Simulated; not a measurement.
The numbers below are computed, except where a source is named.
Excited configurations of Cf XXIV: one electron is placed in a higher orbital outside [Xe] 4f14 5d6. The ground configuration is [Xe] 4f14 5d7. Code: a radial shooting solver on a logarithmic mesh with Libxc functionals. Model: Dirac Kohn-Sham, PBE, spin-unpolarised, spherical densities, point nucleus; open shells fill j = l - 1/2 first. Excitation = E - E(ground); binding = E(ion) - E, where the ion is the core of charge +24; n* = 24/sqrt(2 binding) in atomic units. These energies are relativistic, and a one-electron ion of charge +24 with no core already has n* below n in this formula (Dirac formula, point nucleus: 5f5/2 4.997, 6s1/2 5.986, 6p1/2 5.986, 6d3/2 5.994, 6f5/2 5.997, 7s1/2 6.986, 7p1/2 6.986, 7d3/2 6.994, 7f5/2 6.997). The quantum defect is therefore taken as that value minus n*, so that it holds no relativistic shift of the bare ion.

outer orbital  excitation (eV)  binding (eV)     n*  quantum defect  eigenvalue (eV)  <r> (bohr)
5f5/2                   139.42        491.49  3.993           1.004          -476.80      0.7737
6s1/2                   134.03        496.88  3.971           2.015          -485.70       1.013
6p1/2                   167.81        463.10  4.114           1.873          -452.31       1.049
6d3/2                   255.60        375.31  4.570           1.425          -366.05       1.218
6f5/2                   324.52        306.39  5.057           0.939          -298.39       1.373
7s1/2                   317.02        313.89  4.997           1.989          -307.70       1.584
7p1/2                   334.55        296.36  5.142           1.844          -290.46       1.640
7d3/2                   380.33        250.58  5.592           1.402          -245.48       1.865
7f5/2                   417.97        212.94  6.067           0.930          -208.31       2.078

The Delta-SCF ionisation energy is 630.91 eV (NIST Atomic Spectra Database: 630 eV, theoretical). Self-interaction in the functional shifts the binding energies and quantum defects, so they are the method's values and not measured ones. Spin polarisation and multiplet splitting are left out, so open shells lie too high by an amount that depends on their filling.

Beside tabulated values, note that spin-unpolarised runs miss the spin-polarisation part of the exchange energy of open shells.

Cost: 11 timed runs behind this needed 0.18 to 0.21 s of wall time each (median 0.2 s), on one thread (processor not recorded).
